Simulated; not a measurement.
A rate constant, worked out

An elementary step of SiN2H5F, closed shell (SiN₂H₅F ([NH2][SiH]([NH2])[F]) → SiN₂H₄ ([NH2][Si][NH2]) + HF; Si–F, Si–H broken or loosened, F–H formed or tightened). The start structure is the reactant molecule, and the electronic barrier above it is 3.811 eV by CCSD(T) at an estimated basis limit (MP2 extrapolated from triple and quadruple zeta, plus CCSD(T) − MP2 in triple zeta). Program: an electronic-structure code. Basis: def2-TZVPP and def2-QZVPP. Cores are frozen in the correlated methods. Extrapolation: Hartree–Fock as exp(−7.88 √X), correlation as X^−2.97. Harmonic wavenumbers at PBE0-D4/def2-TZVP, in cm⁻¹:

Start: 227, 259, 284, 345, 372, 385, 418, 733, 792, 812, 850, 903, 941, 985, 1575, 1579, 2232, 3614, 3624, 3713, 3722.

Saddle: 1256i, 103, 187, 223, 288, 331, 361, 425, 523, 648, 782, 811, 932, 935, 1570, 1590, 1861, 3606, 3609, 3711, 3715.

**Question.** Work out the transition-state-theory rate constant at 700 K from these numbers alone (harmonic vibrations; rotation, path degeneracy and anharmonicity left out), and the Wigner tunnelling factor. Use 1 cm⁻¹ = 1.2398 × 10⁻⁴ eV and k_B = 8.617 × 10⁻⁵ eV/K.

**Answer.** Zero-point energies, half the sums: start 28365/2 cm⁻¹ = 1.7584 eV; saddle, real modes only, 26211/2 cm⁻¹ = 1.6249 eV.
Barrier with zero-point energy: 3.811 + 1.6249 − 1.7584 = 3.6775 eV.
k_BT = 0.06032 eV, so the barrier is 60.97 k_BT.
Vibrational partition functions from the zero-point level, ln q = −Σ ln(1 − exp(−hν/k_BT)): start 6.575, saddle 8.076.
k = (k_BT/h) exp(ln q‡ − ln q) exp(−E0/k_BT), with log₁₀(k_BT/h in s⁻¹) = 13.16: log₁₀ k = 13.16 + (1.501 − 60.97)/2.3026 = -12.67, so k ≈ 2 × 10^(-13) s⁻¹.
Wigner factor: 1 + (hν‡/k_BT)²/24 = 1 + (2.58)²/24 = 1.28. A change of 1 kcal/mol (0.043 eV) in the barrier would change k by a factor of 2.1 at this temperature.

T1 diagnostic: at most 0.016.

Losses and insertions of silylenes and their heavier kin drive the gas-phase chemistry of silicon and germanium vapour deposition.

Labels in which every atom is bracketed show which atoms are joined, not bond orders.

For scale, one of the runs: CCSD(T)/def2-TZVPP, 205 basis functions, launched by `dft run in.yaml --threads 4 --pin off --events-out ev --progress --plain --max-ram 9574MiB`. Hardware: 4 CPU threads of an Arm Neoverse V2, shared host. Wall time 43 s; peak host memory 2.7 GiB.
